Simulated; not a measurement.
# Which method gave which barrier?

Saddle point of CH$_{11}$NOSi$_{2}$, singlet (Si₂H₆O ([SiH3][O][SiH3]) + CH₅N ([CH3][NH2]) → CH₉NOSi₂ ([CH3][NH][SiH2][O][SiH3]) + H₂; bonds formed: Si1–N8, H2–H7; bonds broken: Si1–H2, H7–N8), PBE0-D4/def2-TZVP structure:

```csv
atom,x (Å),y (Å),z (Å)
Si1,-0.7954,0.4981,0.3501
H2,1.1527,0.7588,-0.0091
O3,-0.9601,1.0877,-1.1651
Si4,0.2452,1.7060,-2.1247
H5,-0.4590,1.3258,1.5295
H6,-2.1889,0.0204,0.6240
H7,0.9721,-0.3996,0.1792
N8,0.0837,-1.1360,0.4392
C9,0.0987,-1.8287,1.7256
H10,1.1901,0.6535,-2.5773
H11,0.9717,2.8386,-1.5034
H12,-0.4811,2.2134,-3.3206
H13,-0.1616,-1.7445,-0.3355
H14,0.6093,-1.1979,2.4555
H15,0.6386,-2.7729,1.6513
H16,-0.9160,-2.0226,2.0814
```

Program: an electronic-structure code. Basis: def2-TZVPP, with def2-QZVPP for the basis limit. Cores are frozen in the correlated methods. B3LYP uses VWN-RPA correlation. Extrapolation: Hartree–Fock as exp(−7.88 √X), correlation as X^−2.97. Four methods, as single points on the PBE0-D4 structures, gave these electronic barriers from the start structure: 37.69, 40.11, 42.43, 53.79 kcal/mol.

Problem. The methods were, in alphabetical order, B3LYP-D4, BLYP-D4, CCSD(T), HF. Which gave which? (A judgement: the text doesn't fix the answer.)

Solution. The calculation gives: BLYP-D4 37.69; B3LYP-D4 40.11; CCSD(T) 42.43; HF 53.79 kcal/mol. For comparison, CCSD(T) at an estimated basis limit (MP2 extrapolated from triple and quadruple zeta, plus CCSD(T) − MP2 in triple zeta) gives 41.78 kcal/mol.

No T1 diagnostic of these runs exceeds 0.012.

Labels in which every atom is bracketed show which atoms are joined, not bond orders.

For scale, one of the runs: CCSD(T)/def2-TZVPP, 331 basis functions, launched by `dft run in.yaml --threads 8 --pin off --events-out ev --progress --plain --max-ram 19148MiB`. Hardware: 8 CPU threads of an Intel Xeon, shared host. Wall time 6.3 min; peak host memory 14 GiB.
